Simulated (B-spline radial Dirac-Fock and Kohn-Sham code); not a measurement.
## K emission of Rf

System: the Rf atom in the configuration [Rn] 5f14 6d2 7s2 (predicted ground configuration).

Input file task.json (cfg lists n, l and occupation; rrms is the nuclear radius in fm):

```json
{"items": [{
  "Z": 104,
  "q": 0,
  "cfg": [[1, 0, 2], [2, 0, 2], [2, 1, 6], [3, 0, 2], [3, 1, 6], [3, 2, 10], [4, 0, 2], [4, 1, 6], [4, 2, 10], [4, 3, 14], [5, 0, 2], [5, 1, 6], [5, 2, 10], [5, 3, 14], [6, 0, 2], [6, 1, 6], [6, 2, 2], [7, 0, 2]],
  "A": 267,
  "rrms": 5.9532,
  "do": ["binding", "quiet", "decay"],
  "holes": ["K", "L1", "L2", "L3", "M1", "M2", "M3", "M4", "M5", "N1", "N2", "N3", "N4", "N5", "N6", "N7"]
}]}
```

Launch: `python xray_run.py task.json out`

These are calculated numbers from a radial B-spline solver; the model is independent-particle rates on relativistic LDA orbitals of the hole state (multipoles up to L = 3, Coulomb Auger matrix elements, transition energies from Dirac-Fock).

```
        line  multipole  energy (eV)  width (meV)  share (%)  tabulated share (%)
        K-L1         M1     125822.6          443      0.301                    –
  Kα2 (K-L2)         E1     126826.9        45400       30.8                 30.4
  Kα1 (K-L3)         E1     133928.2        68000       46.1                 47.0
        K-M1         M1     148607.4          144     0.0974                    –
  Kβ3 (K-M2)         E1     149068.4         7880       5.34                 5.64
  Kβ1 (K-M3)         E1     150768.5        16100       10.9                 11.1
Kβ5'' (K-M4)         E2     151471.1          364      0.247                    –
 Kβ5' (K-M5)         E2     151783.8          382      0.259                    –
        K-N1         M1     154530.1         43.8     0.0297                    –
Kβ2'' (K-N2)         E1     154746.9         2030       1.37                 1.47
 Kβ2' (K-N3)         E1     155220.2         4430       3.00                 3.08
        K-N4         E2     155557.3          117     0.0792                    –
        K-N5         E2     155639.2          124     0.0839                    –
        K-O2         E1     156346.1          546      0.370                    –
        K-O3         E1     156470.5         1190      0.804                    –
        K-O4         E2     156607.3         28.5     0.0193                    –
        K-O5         E2     156625.8         29.8     0.0202                    –
        K-P2         E1     156749.2         98.3     0.0666                    –
        K-P3         E1     156770.5          183      0.124                    –
```

The listed lines hold 100.0 % of the radiative rate. The radiative width is 148 eV in the length form and 151 eV in the velocity form; the two differ because the transition energies are not eigenvalue differences of the potential that gave the orbitals. Kα2/Kα1 is 0.668 and Kβ/Kα is 0.297; a single-potential model such as this gives Kβ/Kα some per cent low, since it omits exchange and overlap corrections. Tabulated shares: Scofield radiative rates as tabulated in xraylib 4.2.
